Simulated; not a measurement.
Ge(SiH3)Me3 (C₃H₁₂GeSi). Charge 0, multiplicity 1. Geometry PBE0-D4/def2-SVP, basis def2-TZVP.

```csv
atom,x (Å),y (Å),z (Å)
C1,-0.249,-1.571,1.218
C2,-1.453,-0.138,-1.372
C3,-0.440,1.616,1.098
Ge4,-0.108,-0.005,0.047
Si5,2.078,0.090,-0.915
H6,2.397,-1.173,-1.657
H7,3.125,0.276,0.141
H8,2.195,1.230,-1.881
H9,-1.254,-1.616,1.665
H10,0.489,-1.523,2.031
H11,-0.081,-2.500,0.653
H12,-2.461,-0.185,-0.932
H13,-1.299,-1.044,-1.977
H14,-1.408,0.735,-2.040
H15,-0.376,2.515,0.467
H16,0.291,1.713,1.914
H17,-1.447,1.577,1.541
```

| run | HOMO (eV) | LUMO (eV) |
| --- | --- | --- |
| A | -7.48 | 0.67 |
| B | -6.39 | -0.14 |
| C | -7.09 | 0.29 |
| D | -10.02 | 2.77 |
| E | -6.63 | 0.16 |
| F | -10.03 | 3.22 |

LC-ωPBE has ω = 0.4 bohr⁻¹. HSE06 is defined as in plane-wave codes, on full-range PBE exchange. Another isomer (singlet) lies 0.42 eV lower at PBE0-D4/def2-TZVP; other spin states weren't run for this one.

Question: The runs used HF, HSE06, LC-ωPBE, PBE, PBE0, r2SCAN. Estimate which is which.

Answer: A PBE0 (25 % exact exchange); B PBE (0 % exact exchange); C HSE06 (range-separated); D LC-ωPBE (range-separated); E r2SCAN (0 % exact exchange); F HF (100 % exact exchange). Exact exchange lowers occupied and raises empty levels; among semilocal functionals meta-GGAs tend to open the gap a little, and such runs are hard to tell apart. The gap grows from 6.25 eV (PBE) to 13.25 eV (HF).

Time and hardware: 6 timed runs behind this (inputs of 17 atoms) needed 3 to 6 s of wall time each (median 4.3 s), on 4 threads of Arm Neoverse V1. Among them: LC-wPBE/def2-TZVP single point, 3.9 s; PBE0-D4/def2-TZVP single point, 5.5 s. The times give a sense of scale, and aren't a controlled comparison. The hosts were shared with other jobs. The program was a development build.
